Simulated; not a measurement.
Two isomers of CH5BOSSi: A = `OC1BS[SiH2]1`, B = `[SiH3]OBC=S`.

Gas-phase electronic energies from the program, PBE0-D4/def2-TZVP geometries. CBS: MP2 limit from def2 TZ/QZ plus the TZ coupled-cluster correction, frozen cores. DFT in def2-TZVPP. One conformer a species, not always the lowest.

(1) Which isomer does CCSD(T)/CBS put lower? Give the gap. (An estimate is asked.)

(2) Give E(B) − E(A) in kcal/mol with PBE-D4, B2PLYP, LDA (SPW92), CCSD/def2-TZVPP, BLYP-D4, ωB97M-V, PBE0-D4. (Best estimate.)

(3) Does the order hold for the free energy at 298.15 K (harmonic terms from PBE0-D4)? (Estimate.)

Largest T1 diagnostic: 0.015.

Answers

(1) The calculation gave: B, by 15.8 kcal/mol.

(2) Computed: PBE-D4 -6.9, B2PLYP -19.1, LDA (SPW92) -2.3, CCSD/def2-TZVPP -18.3, BLYP-D4 -19.3, ωB97M-V -13.3, PBE0-D4 -6.5. None reverses the order clearly.

(3) Computed: Yes: G(B) − G(A) = -20.4 kcal/mol, for one conformer each. Modes under 60 cm⁻¹, often nearly free rotors, make the harmonic entropy too high.

At CCSD(T), def2-SVP lies −3.4 kcal/mol from the extrapolated value and def2-TZVPP −1.7 kcal/mol. In def2-TZVPP, CCSD(T) changes the Hartree–Fock value by +8.8 kcal/mol (the triples alone add +0.8 kcal/mol) and MP2 changes it by +11.0 kcal/mol.

Wall-clock times of runs on species here (10 atoms): BLYP-D4/def2-TZVPP single point (2 runs), 1.2 to 2 s each; PBE0-D4/def2-TZVP vibrational analysis (2 runs), 68 s to 2.3 min each. They ran on 4 threads of Arm Neoverse V2 or Intel Xeon 6975P-C. The hosts were shared, so the times are rough. The program was a development build.
